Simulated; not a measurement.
A set of 12 reactions (group exchange), with CCSD(T)/CBS values in kJ/mol:

| reaction | ΔE |
| --- | --- |
| `BN([SiH3])[SiH2]C` + `CC` → `BC` + `C[SiH2]N(C)[SiH3]` | 165.0 |
| `N[Si](N)(N)O` + `CC=S` → `N[SiH](N)N` + `CC(O)=S` | 119.7 |
| `O=CB[SiH2]F` + BH₃ → `BB[SiH2]F` + `C=O` | -15.4 |
| `[Cl][Al]1[CH2][SiH2]1` + CH₄ → `[CH3][Al]1[CH2][SiH2]1` + HCl | 163.7 |
| `BN[SiH2]C=C` + `[SiH3][CH]1[NH][AlH]1` → `B[SiH2][CH]1[NH][AlH]1` + `C=C[SiH2]N` | 169.4 |
| `[F][AlH][SiH2][SiH2][AlH2]` + `[GaH3]` → `[AlH2][SiH2][SiH2][GaH2]` + `[F][AlH2]` | 38.1 |
| `N[SiH]([SiH3])CCl` + `N/C=C\F` → `[SiH3][SiH2]CCl` + `N/C=C(\N)F` | 92.7 |
| `[F][AlH][SiH2][SiH2][AlH2]` + `C=C` → `C=[CH][AlH][F]` + `[AlH2][SiH2][SiH3]` | 59.0 |
| `[CH3][AlH][Cl]` + `CO[SiH](O)F` → `[CH3][Al]([Cl])[SiH](O)F` + CH₃OH | 138.7 |
| `CCCC(C)CC` + `N[SiH2]BF` → `C[SiH](N)BF` + `CCCCCC` | -36.2 |
| `ClCCCCCl` + `COCF` → `COC(F)CCl` + `CCCCl` | -10.5 |
| `O=C(O)C[SiH2]F` + `C[SiH3]` → `O=C(O)C[SiH3]` + `C[SiH2]F` | -0.7 |

Isolated molecules relaxed with PBE0-D4/def2-TZVP; ΔE leaves out vibrations. CCSD(T)/CBS is the MP2 limit (def2-TZVPP, def2-QZVPP) plus CCSD(T) − MP2 in def2-TZVPP, frozen cores. This one scheme is used for every species. Double bonds are as drawn, so ΔE can hold a change between cis and trans. DFT in def2-TZVPP. B3LYP here is the variant with VWN-RPA as its local correlation; programs differ in this. For Ga outer-core shells are correlated without core-valence functions, which leaves a few kJ/mol of doubt a bond. Scalar relativity is left out up to krypton. One conformer a species, not always the lowest. Close contacts that the SMILES don't draw, and that count in the energies: B···O 1.95 Å in `O=CB[SiH2]F`; Al···F 1.96 Å in `[F][AlH][SiH2][SiH2][AlH2]`.

Q: Give the mean, mean absolute and largest difference (level minus CCSD(T)/CBS, kJ/mol) for: PBE-D4, r2SCAN-D4, PBE0-D4, B3LYP-D4, ωB97M-V, B2PLYP, PBE0, SCS-MP2/def2-TZVPP, CCSD/def2-TZVPP, CCSD(T)/def2-TZVPP, HF/def2-QZVPP, MP2/def2-QZVPP, HF/CBS(def2), CCSD/CBS(def2). (Estimate.)

A: The calculation gave: 
```tsv
level	mean	mean absolute	largest
PBE-D4	-7.2	8.9	-28.8
r2SCAN-D4	-2.3	4.6	-18.1
PBE0-D4	-4.8	7.0	-19.7
B3LYP-D4	-3.2	3.8	-11.6
ωB97M-V	-0.8	3.8	-9.7
B2PLYP	-1.8	3.9	-12.3
PBE0	-5.7	6.6	-21.0
SCS-MP2/def2-TZVPP	0.6	4.3	-14.5
CCSD/def2-TZVPP	-0.9	2.5	-7.1
CCSD(T)/def2-TZVPP	-0.4	1.7	-5.8
HF/def2-QZVPP	-1.2	9.4	-27.8
MP2/def2-QZVPP	1.9	3.9	8.4
HF/CBS(def2)	-1.1	9.4	-27.7
CCSD/CBS(def2)	-0.5	2.0	-6.6
```

The largest T1 diagnostic in the set is 0.019, for `O=CB[SiH2]F` (customary mark 0.02).

CCSD(T)/CBS is a level of theory with its own doubt, and the functionals carry their triple-zeta basis error, so these figures describe this set and don't rank the functionals.

Wall times of runs on species here (2 to 23 atoms): PBE-D4/def2-TZVPP single point (47 runs), 0.25 to 6 s each on 2 to 4 threads, plus one NVIDIA H100 GPU for 5 of the runs; r2SCAN-D4/def2-TZVPP single point (47 runs), 0.6 to 12 s each on 2 to 4 threads, plus one NVIDIA H100 GPU for 5 of the runs; MP2/def2-QZVPP single point (36 runs), 3.6 to 51 s each on 2 to 4 threads, plus one NVIDIA H100 GPU for 5 of the runs; PBE0-D4/def2-TZVP vibrational analysis (36 runs), 1.5 s to 5.3 min each on 2 to 4 threads, plus one NVIDIA H100 GPU for 3 of the runs. They ran on various AMD EPYC, Arm Neoverse and Intel Xeon processors (where recorded). Some hosts and some GPUs were shared, and the program was a development build.
